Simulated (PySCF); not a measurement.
$^{29}$Si chemical shifts

- PBE0/pcSseg-1 with gauge-including orbitals
- structure optimised with GFN2-xTB
- code: PySCF 2.14.0 with density-fitted response routines
- one conformer, gas phase, relativity neglected, equivalent nuclei averaged

Shieldings were converted by a linear fit to measured shifts: $^{29}$Si: δ = 279.94 − 0.822σ (rms 8.9 ppm, 72 shifts, 25.8 ppm with the 6 outliers that the fit left out vs TMS, solution or neat liquid). Occasional misses reach two or three times the rms, and more in compound classes unlike the fitted ones.

Q: Give the $^{29}$Si shifts of `[SiH3][Si]([SiH3])([SiH3])Cl`, `CSC([SiH2]OC=O)=C(C)C`, `CO[C@@H]1[C@H]([SiH3])[C@H]1OC(F)F`.

A: 
```
                                compound                              environment  δ (ppm)
[SiH3:1][Si:2]([SiH3:3])([SiH3:4])[Cl:5]          Si2: silicon bonded to Cl, 3 Si    -17.6
[SiH3:1][Si:2]([SiH3:3])([SiH3:4])[Cl:5]  Si1/3/4: silicon bonded to Si, 3 H (×3)    -92.6
                   CSC([SiH2]OC=O)=C(C)C              silicon bonded to C, O, 2 H    -34.0
      CO[C@@H]1[C@H]([SiH3])[C@H]1OC(F)F                 silicon bonded to C, 3 H    -66.2
```

Q: Order these by $^{29}$Si shift, lowest first.
A. C[Si]1(C)C[C@@H](CF)CO1
B. C=C[C@@](C)(C=O)C[SiH3]
C. CC/C(=C/[SiH2]CF)OC
D. CCC[SiH2]C(F)(F)F
E. CS/C(C)=C(/C)[SiH2]OC=O

A: B (-70.5 ppm, silicon bonded to C, 3 H), C (-56.6 ppm, silicon bonded to 2 C, 2 H), D (-40.9 ppm, silicon bonded to 2 C, 2 H), E (-30.5 ppm, silicon bonded to C, O, 2 H), A (22.3 ppm, silicon bonded to 3 C, O, in a 5-membered ring).

Timing: 8 timed runs behind this (PBE0/pcSseg-1 NMR shielding; inputs of 14 to 22 atoms) needed 20 s to 1.9 min of wall time each (median 76 s), on one thread of various Arm Neoverse processors. The hosts were shared with other jobs, which can slow a run.
